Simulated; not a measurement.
Program: an electronic-structure code.

input.yaml

```yaml
crystal:
  lattice:
    - [7.4, 0.0, 0.0]
    - [-3.7, 6.408588, 0.0]
    - [0.0, 0.0, 15.9]
  atoms:
    - { symbol: Sn, position: [-0.00209107, -0.00269796, 0.15083405] }
    - { symbol: S, position: [0.32878939, 0.17121061, 0.24983779] }
    - { symbol: S, position: [0.16629793, 0.33370207, 0.06080424] }
    - { symbol: Sn, position: [-0.0014428, 0.5014428, 0.15091294] }
    - { symbol: S, position: [0.33212087, 0.65970594, 0.25099248] }
    - { symbol: S, position: [0.16681273, 0.83510618, 0.05864051] }
    - { symbol: Sn, position: [0.49920434, 0.00079567, 0.14334935] }
    - { symbol: S, position: [0.84029406, 0.16787913, 0.25099248] }
    - { symbol: S, position: [0.66489382, 0.33318727, 0.05864051] }
    - { symbol: Sn, position: [0.50269796, 0.50209107, 0.15083405] }
    - { symbol: S, position: [0.83340815, 0.66659185, 0.24567463] }
    - { symbol: S, position: [0.66614728, 0.83385272, 0.05887408] }
    - { symbol: Sn, position: [0.16638061, 0.33361939, 0.34822937] }
basis:
  ecutwfc: 420.0
kpoints:
  mp_grid: { grid: [2, 2, 1] }
hamiltonian:
  xc: pbesol
scf:
  occupations: { method: gaussian, width: 0.02 }
  lower_state_search: "off"
  max_iter: 94
neb:
  images: 3
  f_tol: 0.2
  max_iterations: 8
  order_check: false
  final_atoms:
    - { symbol: Sn, position: [-0.00079566, 0.00079567, 0.14334935] }
    - { symbol: S, position: [0.34029406, 0.16787913, 0.25099248] }
    - { symbol: S, position: [0.16489382, 0.33318727, 0.05864051] }
    - { symbol: Sn, position: [0.00269796, 0.50209107, 0.15083405] }
    - { symbol: S, position: [0.33340815, 0.66659185, 0.24567463] }
    - { symbol: S, position: [0.16614728, 0.83385272, 0.05887408] }
    - { symbol: Sn, position: [0.49790893, -0.00269796, 0.15083405] }
    - { symbol: S, position: [0.82878939, 0.17121061, 0.24983779] }
    - { symbol: S, position: [0.66629793, 0.33370207, 0.06080424] }
    - { symbol: Sn, position: [0.4985572, 0.5014428, 0.15091294] }
    - { symbol: S, position: [0.83212087, 0.65970594, 0.25099248] }
    - { symbol: S, position: [0.66681273, 0.83510618, 0.05864051] }
```

Run as:

```bash
$ dft run input.yaml --threads 2 --pin off --max-ram 5120MiB --backend cpu --events-out ev --progress --plain --runs-dir out
```

Task: What does the program answer?

Result: The input was rejected before any iteration.

```
Error: invalid value for `neb.final_atoms`: lists 12 atoms but crystal.atoms has 13 — the final endpoint must contain the same atoms in the same order
```

The PBEsol path search behind this (13 atoms in its input) lasted 0.03 s of wall time on 2 threads of AMD EPYC 7B13 (Zen 3). The host was shared with other jobs. The program was a development build.
